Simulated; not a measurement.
Consider the cleavage of the Ge–Si bond: `N=C=C[SiH2][GeH3]` + `NC(=O)S` → `O=C(S)[NH][GeH3]` + `N=C=C[SiH3]`.

Calculated with an electronic-structure code (gas phase, PBE0-D4/def2-TZVP geometries, no zero-point term in ΔE). CCSD(T)/CBS is the MP2 limit (def2-TZVPP, def2-QZVPP) plus CCSD(T) − MP2 in def2-TZVPP, frozen cores. DFT in def2-TZVPP. For Ge outer-core shells are correlated without core-valence functions, which leaves a few kJ/mol of doubt a bond. Scalar relativity is left out up to krypton. Each species was taken in one conformer, which may not be the lowest.

`N=C=C[SiH2][GeH3]`:

Cartesian coordinates in Å:
```
N -0.919 -1.612 2.733
C -0.209 -0.968 1.987
C 0.619 -0.391 1.156
Si 0.439 -0.616 -0.673
Ge -0.057 1.459 -1.732
H -1.796 -1.197 3.032
H 1.394 0.245 1.573
H -0.664 -1.582 -0.916
H 1.697 -1.160 -1.256
H -0.122 1.312 -3.263
H 1.026 2.503 -1.400
H -1.408 2.007 -1.241
```

`NC(=O)S`:

Cartesian coordinates in Å:
```
N -0.550 0.488 -0.535
C -0.109 0.065 0.677
O -0.607 0.375 1.726
S 1.334 -1.000 0.680
H -0.267 0.036 -1.384
H -1.424 0.988 -0.535
H 1.623 -0.951 -0.631
```

`O=C(S)[NH][GeH3]`:

Cartesian coordinates in Å:
```
O 1.180 -0.481 1.107
C 0.368 0.395 0.927
S 0.136 1.763 2.067
N -0.448 0.439 -0.148
Ge -0.310 -0.926 -1.413
H 1.086 1.324 2.903
H -1.100 1.202 -0.230
H 1.097 -0.911 -2.013
H -1.369 -0.543 -2.457
H -0.640 -2.262 -0.744
```

`N=C=C[SiH3]`:

```xyz
9

N     0.225   -0.208    2.412
C     0.129   -0.500    1.237
C     0.150   -0.767   -0.043
Si   -0.001    0.582   -1.299
H    -0.628   -0.169    2.962
H     0.254   -1.806   -0.338
H    -0.143    1.877   -0.587
H     1.200    0.626   -2.176
H    -1.188    0.364   -2.169
```

CCSD(T)/CBS gives -2.2 kcal/mol.

Another level gave -0.4 kcal/mol. Which?
A. r2SCAN-D4/def2-TZVPP
B. SCS-MP2/def2-TZVPP
C. PBE/def2-TZVPP
D. ωB97M-V/def2-TZVPP

A. r2SCAN-D4 -0.4, SCS-MP2/def2-TZVPP -5.2, PBE 2.1, ωB97M-V -2.1 kcal/mol.

Largest T1 diagnostic among the species: 0.015.

From PBE to PBE0 (25 % exact exchange), in def2-TZVPP and without D4, ΔE moves by −1.0 kcal/mol. In def2-TZVPP, CCSD(T) changes the Hartree–Fock value by +2.1 kcal/mol (the triples alone add +0.0 kcal/mol) and MP2 changes it by +1.1 kcal/mol.

CCSD(T)/CBS has its own doubt, a few kJ/mol and more with outer-core shells, so smaller differences from it don't rank the levels.

Wall-clock times of runs on species here (7 to 12 atoms): PBE0-D4/def2-TZVPP single point (4 runs), 2.1 to 4.2 s each; r2SCAN-D4/def2-TZVPP single point (4 runs), 3.5 to 6.5 s each; wB97M-V/def2-TZVPP single point (4 runs), 7 to 16 s each; MP2/def2-QZVPP single point (4 runs), 11 to 35 s each; PBE0-D4/def2-TZVP vibrational analysis (3 runs), 62 s to 3.6 min each; CCSD(T)/def2-TZVPP single point (4 runs), 36 s to 6.1 min each. They ran on 2 to 4 threads of Arm Neoverse V1 or Arm Neoverse V2 (where recorded). Some hosts were shared, so the times are rough. The program was a development build.
